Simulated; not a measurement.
Start from `[CH3][AlH][S]CF` and change one atom or group to get `FC[S][AlH2]`.

PBE0-D4/def2-TZVP geometries, multiplicity 1. Each molecule was computed in one conformer, which needn't be the lowest.

```json
{"property": "HOMO energy (B3LYP/def2-TZVPP) / eV", "`[CH3][AlH][S]CF`": "-7.38"}
{"property": "LUMO energy (PBE0/def2-TZVPP) / eV", "`[CH3][AlH][S]CF`": "-1.05"}
{"property": "HOMO–LUMO gap (PBE/def2-TZVPP) / eV", "`[CH3][AlH][S]CF`": "4.65"}
{"property": "HOMO energy (PBE0/def2-TZVPP) / eV", "`[CH3][AlH][S]CF`": "-7.63"}
{"property": "LUMO energy (ωB97M-V/def2-TZVPP) / eV", "`[CH3][AlH][S]CF`": "0.56"}
{"property": "HOMO–LUMO gap (ωB97M-V/def2-TZVPP) / eV", "`[CH3][AlH][S]CF`": "10.38"}
```

Problem. Give the same properties after the change, and the shifts. (An estimate is asked.)

Solution. The calculation gave: 
| property | `FC[S][AlH2]` | shift |
| --- | --- | --- |
| HOMO energy (B3LYP/def2-TZVPP) / eV | -6.76 | 0.62 |
| LUMO energy (PBE0/def2-TZVPP) / eV | -0.93 | 0.12 |
| HOMO–LUMO gap (PBE/def2-TZVPP) / eV | 3.94 | -0.71 |
| HOMO energy (PBE0/def2-TZVPP) / eV | -7.00 | 0.63 |
| LUMO energy (ωB97M-V/def2-TZVPP) / eV | 0.77 | 0.21 |
| HOMO–LUMO gap (ωB97M-V/def2-TZVPP) / eV | 9.95 | -0.43 |

With PBE0 the HOMO rises by 0.63 eV and the LUMO rises by 0.12 eV, so the gap narrows by about 0.51 eV. PBE moves the HOMO by 0.67 eV and ωB97M-V by 0.65 eV.

B3LYP here is the variant with VWN-RPA as its local correlation; programs differ in this.

Positive LUMOs are unbound, so they and the gaps depend on the basis.

Wall-clock times of runs on species here (8 to 11 atoms): PBE0-D4/def2-TZVPP single point (2 runs), 1.2 to 3 s each on 2 to 4 threads; B97M-V/def2-TZVPP single point, 3.5 s on 2 threads; PBE0-D4/def2-TZVP relaxation (2 runs), 13 to 42 s each on 2 to 4 threads; PBE0-D4/def2-TZVP vibrational analysis, 44 s on 2 threads. They ran on AMD EPYC 9R45 or Arm Neoverse V1. The hosts were shared, so the times are rough. The program was a development build.
